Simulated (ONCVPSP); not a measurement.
Cutoff test, Ga (Z = 31), ONCV

```
Element                 : Ga (Z = 31)
Generator               : ONCVPSP 4.0.1
Type                    : optimised norm-conserving Vanderbilt (ONCV)
Functional              : PBEsol
Relativity              : scalar-relativistic
Frozen core             : [Ar]
Valence charge          : 13
Reference configuration : 3d10 4s2 4p1
Partial waves           : 4s: rc 1.35 bohr, ncon 3, nbas 7, qcut 4.7 1/bohr, 3 projectors, debl 1.4 Ha; 4p: rc 2.35 bohr, ncon 4, nbas 8, qcut 4.2 1/bohr, 2 projectors, debl 2.4 Ha; 3d: rc 1.30 bohr, ncon 4, nbas 8, qcut 13.9 1/bohr, 1 projector
Local potential         : polynomial inside 1.15 bohr (lpopt 5, dvloc0 0 Ha)
Core correction         : Teter function, fcfact 6, rcfact 1.75
```

Task: For each optimised wave give the share of its norm inside rc, the residual kinetic energy above qcut (Ha) and the cutoffs (Ha) for errors of 10, 1, 0.1 and 0.01 mHa per electron.

Result:

```tsv
wave	norm inside rc	residual KE	10 mHa	1 mHa	0.1 mHa	0.01 mHa
4s	0.104	2.2e-03	4.5	27.9	83.6	122.3
s projector 2	0.100	1.4e-03	7.2	20.2	118.6	138.5
s projector 3	0.078	3.8e-03	9.4	14.9	152.0	178.5
4p	0.269	1.5e-05	1.4	3.1	6.9	10.0
p projector 2	0.172	4.9e-04	6.4	8.4	19.1	43.7
3d	0.874	1.1e-07	59.5	70.0	78.9	85.3
```

The occupied waves need 70 Ha and 84 Ha for 1 and 0.1 mHa. Note: ghosts flagged at negative energy: s at -148.8 eV; GHOST(+) flagged for p at 136.6 eV. A true bound ghost makes a file unfit for plane-wave use. 1 of 4 tests not solved or not reliable.

Cost: the ONCVPSP run behind this needed 4.1 s on one thread (processor not recorded).
